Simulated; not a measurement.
A set of 12 reactions (substitution), with CCSD(T)/CBS values in kJ/mol:

```tsv
reaction	ΔE
`C[O][SnH]([OH])[OH]` + `[OH][Ge]([OH])([F])[Cl]` → `C[O][Ge]([OH])([F])[Cl]` + `[OH][SnH]([OH])[OH]`	-5.4
`C#CSS` + H–F → `C#CF` + `SS`	112.8
`O[CH2][InH][I]` + `OBS` → `OBSCO` + `[InH2][I]`	13.4
`C[SiH](S)O[SiH3]` + `C[AsH]C` → `C[As](C)C` + `[SiH3]O[SiH2]S`	28.9
`SCCS` + `C#CO` → `C#COCCS` + H₂S	22.3
`CCSCS` + `OC(S)S` → `CSC(O)S` + `CSCS`	-0.2
`CCCC(C)(C)C` + `C=C1C=C1O` → `C=C1C=C1OC` + `CCCC(C)C`	52.0
`CC(C)(Cl)Cl` + `OC(O)[SeH]` → `C[Se]C(O)O` + `CC(Cl)Cl`	4.0
`CC1CB1F` + H–F → `FB1CC1F` + CH₄	63.8
`OC[SiH](S)Cl` + `[NH2][GeH3]` → `OC[NH][GeH3]` + `S[SiH2]Cl`	33.9
`CCCC(C)(C)C` + `[NH2][Sn]([Cl])([Cl])[Cl]` → `CC(C)(C)[NH][Sn]([Cl])([Cl])[Cl]` + `CCC`	8.8
`FC(F)[SiH3]` + H₂S → `FC([SiH3])S` + H–F	-30.3
```

Computed with an electronic-structure code on PBE0-D4/def2-TZVP structures; ΔE is electronic, products minus reactants. CBS: MP2 limit from def2 TZ/QZ plus the TZ coupled-cluster correction, frozen cores. This one scheme is used for every species. DFT in def2-TZVPP. B3LYP here is the variant with VWN-RPA as its local correlation; programs differ in this. def2 core potentials past Kr. For As, Ge, I, In, Se, Sn outer-core shells are correlated without core-valence functions, which leaves a few kJ/mol of doubt a bond. Scalar relativity is left out up to krypton. Each species was taken in one conformer, which may not be the lowest.

**Question.** Give the mean, mean absolute and largest difference (level minus CCSD(T)/CBS, kJ/mol) for: PBE-D4, r2SCAN-D4, PBE0-D4, B3LYP-D4, ωB97M-V, B2PLYP, PBE, r2SCAN, B3LYP, HF/def2-TZVPP, CCSD/def2-TZVPP, HF/def2-QZVPP, MP2/def2-QZVPP, CCSD/CBS(def2). (Best estimate.)

**Answer.** Computed: 
```json
{"level": "PBE-D4", "mean": "-2.1", "mean absolute": "4.2", "largest": "-17.2"}
{"level": "r2SCAN-D4", "mean": "-1.5", "mean absolute": "5.4", "largest": "-18.1"}
{"level": "PBE0-D4", "mean": "-1.4", "mean absolute": "3.9", "largest": "-9.8"}
{"level": "B3LYP-D4", "mean": "-3.5", "mean absolute": "6.1", "largest": "-18.5"}
{"level": "ωB97M-V", "mean": "-2.1", "mean absolute": "5.3", "largest": "-16.1"}
{"level": "B2PLYP", "mean": "-2.6", "mean absolute": "5.3", "largest": "-14.3"}
{"level": "PBE", "mean": "-2.6", "mean absolute": "6.0", "largest": "-21.1"}
{"level": "r2SCAN", "mean": "-1.6", "mean absolute": "5.8", "largest": "-19.2"}
{"level": "B3LYP", "mean": "-4.3", "mean absolute": "9.1", "largest": "-24.7"}
{"level": "HF/def2-TZVPP", "mean": "-6.5", "mean absolute": "14.3", "largest": "35.4"}
{"level": "CCSD/def2-TZVPP", "mean": "-1.5", "mean absolute": "4.6", "largest": "12.1"}
{"level": "HF/def2-QZVPP", "mean": "-6.6", "mean absolute": "14.4", "largest": "35.0"}
{"level": "MP2/def2-QZVPP", "mean": "2.1", "mean absolute": "4.3", "largest": "13.6"}
{"level": "CCSD/CBS(def2)", "mean": "-0.4", "mean absolute": "1.7", "largest": "-5.3"}
```

The largest T1 diagnostic in the set is 0.014, for `[OH][SnH]([OH])[OH]` (customary mark 0.02).

CCSD(T)/CBS is a level of theory with its own doubt, and the functionals carry their triple-zeta basis error, so these figures describe this set and don't rank the functionals.

Wall-clock times of runs on species here (2 to 23 atoms): PBE-D4/def2-TZVPP single point (44 runs), 0.2 to 8.5 s each on 2 to 6 threads, plus one NVIDIA H100 GPU for 3 of the runs; r2SCAN-D4/def2-TZVPP single point (44 runs), 0.45 to 12 s each on 2 to 6 threads, plus one NVIDIA H100 GPU for 3 of the runs; B97M-V/def2-TZVPP single point (31 runs), 0.45 to 18 s each on 2 to 6 threads, plus one NVIDIA H100 GPU for 2 of the runs; CCSD(T)/def2-QZVPP single point (7 runs), 0.75 to 33 s each on 2 to 4 threads, plus one NVIDIA H100 GPU for 2 of the runs; PBE0-D4/def2-TZVP relaxation (44 runs), 0.6 s to 6.5 min each on 2 to 6 threads, plus one NVIDIA H100 GPU for 6 of the runs; PBE0-D4/def2-TZVP vibrational analysis (29 runs), 1.2 s to 8.9 min each on 2 to 4 threads. They ran on various AMD EPYC, Arm Neoverse and Intel Xeon processors (where recorded). Some hosts and some GPUs were shared, and the program was a development build.
